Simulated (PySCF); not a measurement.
Job file and geometry (Å, from GFN2-xTB) of an NMR shielding run on `CC[Si]1(C[SiH3])CSC1`, C5H14SSi2, PySCF 2.14.0, density-fitted response routines, GIAO PBE0/pcSseg-1 NMR shielding, non-relativistic, gas phase; density fitting, a coarse starting grid and PySCF grid level 2 are the driver's defaults:

```
$ OMP_NUM_THREADS=1 python probes_run.py task.json out

{"job": {"kind": "nmr", "xc": "PBE0", "basis": "pcSseg-1"}, "charge": 0, "multiplicity": 1}
C     -0.960370     2.258187     0.350070
C     -1.186022     0.801676     0.738440
Si    -0.348324    -0.403164    -0.472994
C      1.478835    -0.025253    -0.823836
Si     2.595107    -0.017288     0.717495
C     -0.654572    -2.253294    -0.075431
S     -1.559406    -2.539280    -1.645878
C     -1.376318    -0.758964    -2.058372
H      0.101464     2.491040     0.351474
H     -1.350136     2.455556    -0.645747
H     -1.456422     2.928581     1.049574
H     -2.258553     0.607310     0.787949
H     -0.791703     0.636219     1.741396
H      1.549216     0.944737    -1.314016
H      1.866701    -0.754113    -1.535347
H      2.135616     1.022812     1.640798
H      3.971669     0.274276     0.308350
H      2.541152    -1.319982     1.381811
H      0.221752    -2.893429    -0.035339
H     -1.298478    -2.486110     0.767911
H     -2.358266    -0.297684    -2.126624
H     -0.873352    -0.652446    -3.015576
```

**Question.** Write the output of this run.

**Answer.** 
```
coarse grid: 18984 points
cycle   1  E = -1175.3379490401  dE =  5.032e-01  |g| = 5.005e-01  |ddm| = 4.221e+00
cycle   2  E = -1175.3294369888  dE =  8.512e-03  |g| = 5.368e-01  |ddm| = 8.939e-01
cycle   3  E = -1175.4030820228  dE = -7.365e-02  |g| = 4.879e-02  |ddm| = 4.724e-01
cycle   4  E = -1175.4036603551  dE = -5.783e-04  |g| = 2.290e-02  |ddm| = 1.054e-01
cycle   5  E = -1175.4037990971  dE = -1.387e-04  |g| = 4.810e-03  |ddm| = 3.453e-02
cycle   6  E = -1175.4038040350  dE = -4.938e-06  |g| = 1.612e-03  |ddm| = 5.703e-03
final grid: 166848 points
cycle   7  E = -1175.4534116298  dE = -3.851e-05  |g| = 9.728e-03  |ddm| = 3.188e-02
cycle   8  E = -1175.4533979153  dE =  1.371e-05  |g| = 1.212e-02  |ddm| = 1.897e-02
cycle   9  E = -1175.4534356052  dE = -3.769e-05  |g| = 6.582e-04  |ddm| = 1.149e-02
cycle  10  E = -1175.4534357103  dE = -1.051e-07  |g| = 2.730e-04  |ddm| = 1.147e-03
cycle  11  E = -1175.4534357285  dE = -1.823e-08  |g| = 5.108e-05  |ddm| = 2.866e-04
cycle  12  E = -1175.4534357291  dE = -5.889e-10  |g| = 2.297e-05  |ddm| = 8.835e-05
converged SCF energy = -1175.4534357291

GIAO shielding tensors (ppm)
atom      isotropic    diamagn.    paramagn.     s11        s22        s33       span
  0 C      179.545     247.933     -68.388    172.505    178.635    187.496     14.991
  1 C      174.140     254.751     -80.610    167.729    171.268    183.424     15.695
  2 Si     322.755     879.897    -557.142    301.695    330.341    336.230     34.535
  3 C      193.652     259.815     -66.163    190.414    191.660    198.883      8.468
  4 Si     430.798     880.007    -449.209    408.595    417.217    466.582     57.986
  5 C      164.918     255.870     -90.952    139.958    163.905    190.891     50.933
  6 S      567.003    1054.665    -487.662    344.481    478.492    878.038    533.557
  7 C      162.737     256.700     -93.963    138.946    162.506    186.759     47.813
  8 H       30.947      31.770      -0.824     25.234     31.351     36.255     11.020
  9 H       30.908      30.523       0.386     26.381     29.641     36.702     10.321
 10 H       30.382      28.433       1.949     25.038     27.376     38.732     13.695
 11 H       30.437      32.125      -1.688     25.633     29.167     36.513     10.880
 12 H       30.940      33.519      -2.579     27.947     28.714     36.160      8.213
 13 H       31.700      33.089      -1.389     27.381     29.105     38.614     11.233
 14 H       31.260      31.891      -0.632     25.903     29.286     38.590     12.687
 15 H       27.913      29.908      -1.995     23.425     27.775     32.540      9.115
 16 H       27.660      28.379      -0.719     23.876     25.045     34.058     10.181
 17 H       27.873      29.692      -1.820     24.067     26.866     32.684      8.617
 18 H       29.347      32.087      -2.740     25.620     27.433     34.988      9.368
 19 H       29.279      31.893      -2.614     25.234     27.634     34.968      9.734
 20 H       29.132      31.733      -2.600     25.116     27.464     34.817      9.700
 21 H       29.349      31.691      -2.342     25.703     27.271     35.074      9.370
```

**Question.** Turn these shieldings into chemical shifts. Shifts are taken against calculated references (same method and geometry level): ¹³C (σref 186.93) and ²⁹Si (σref 349.16) and ¹H (σref 31.72) against TMS; ³³S (σref 503.73) vs CS2.

**Answer.** Averaging equivalent atoms: C 5/7: 23.1; C 1: 12.8; C 0: 7.4; C 3: -6.7; Si 2: 26.4; Si 4: -81.6; S 6: -63; H 15/16/17: 3.90; H 19/20: 2.51; H 18/21: 2.37; H 11/12: 1.03; H 8/9/10: 0.97; H 13/14: 0.24 ppm. 

Size and cost of the density-fitted run: 227 basis functions, 88 s wall time on 1 thread of an Arm Neoverse N1, shared host; peak memory 1.1 GiB.
